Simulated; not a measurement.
One change: `NBC(N)S` becomes `CC(N)S`.

PBE0-D4/def2-TZVP geometries, multiplicity 1. Each molecule was computed in one conformer, which needn't be the lowest.

```tsv
property	`NBC(N)S`
HOMO energy (PBE/def2-TZVPP) / eV	-5.17
HOMO energy (B3LYP/def2-TZVPP) / eV	-6.20
HOMO energy (PBE0/def2-TZVPP) / eV	-6.41
size of the dipole moment (PBE/def2-TZVPP) / D	3.48
HOMO–LUMO gap (PBE0/def2-TZVPP) / eV	6.48
LUMO energy (B3LYP/def2-TZVPP) / eV	-0.18
```

Task: What does the change do to each property? (Best estimate.)

Result: Computed: 
| property | `CC(N)S` | shift |
| --- | --- | --- |
| HOMO energy (PBE/def2-TZVPP) / eV | -5.44 | -0.27 |
| HOMO energy (B3LYP/def2-TZVPP) / eV | -6.48 | -0.28 |
| HOMO energy (PBE0/def2-TZVPP) / eV | -6.70 | -0.29 |
| size of the dipole moment (PBE/def2-TZVPP) / D | 2.63 | -0.85 |
| HOMO–LUMO gap (PBE0/def2-TZVPP) / eV | 7.17 | 0.69 |
| LUMO energy (B3LYP/def2-TZVPP) / eV | 0.16 | 0.34 |

With PBE0 the HOMO falls by 0.29 eV and the LUMO rises by 0.41 eV, so the gap widens by about 0.70 eV. PBE moves the HOMO by -0.27 eV and ωB97M-V by -0.32 eV. The zero-point energy changes by -5.9 kJ/mol with -3 modes. Dipoles are sizes alone; their direction can turn.

B3LYP here is the variant with VWN-RPA as its local correlation; programs differ in this.

Positive LUMOs are unbound, so they and the gaps depend on the basis.

Wall times of runs on species here (11 to 12 atoms): PBE0-D4/def2-TZVPP single point (2 runs), 3.2 to 4 s each; B97M-V/def2-TZVPP single point (2 runs), 9.5 to 13 s each; PBE0-D4/def2-TZVP relaxation (2 runs), 32 to 43 s each; PBE0-D4/def2-TZVP vibrational analysis (2 runs), 2.5 to 3.2 min each. They ran on 2 to 4 threads of Arm Neoverse V1 (where recorded). Some hosts were shared with other jobs. The program was a development build.
